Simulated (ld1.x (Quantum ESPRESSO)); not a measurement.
**Building the PAW potential for Fe (Z = 26) (PBEsol, scalar-relativistic).**

ld1.x (Quantum ESPRESSO) 7.5 input, shortened:

```
&input
   title='Fe', zed=26., rel=1, dft='PBESOL', iswitch=3,
   config='[Ar] 3d6 4s1.75 4p0.25'
 /
 &inputp
   pseudotype=3, lpaw=.true., tm=.true., lloc=-2, rcloc=1.50,
   nlcc=.false.,
   which_augfun='PSQ', rmatch_augfun=1.10
 /
6
4S  1  0   1.75   0.00  1.70  1.85  0.0
4S  1  0   0.00   0.30  1.70  1.85  0.0
3P  2  1   6.00   0.00  1.20  1.45  0.0
4P  3  1   0.25   0.00  1.20  1.45  0.0
3D  3  2   6.00   0.00  1.00  1.35  0.0
3D  3  2   0.00   4.55  1.00  1.35  0.0
 &test
   configts(1)='3p6 3d6 4s1.75 4p0.25'
 /
```

Question: Does the generator finish with these settings?

Answer: No. ld1.x (Quantum ESPRESSO) 7.5 stopped with "run_pseudo: Errors in PS-KS equation": the pseudo-atom solver did not find the valence states with the expected number of nodes, which is the usual sign of a ghost state. Before that it printed "Warning: n=1, l=0 expected 0 nodes, found 1".

The calculation behind this lasted 1.5 s of wall time on one thread (processor not recorded).
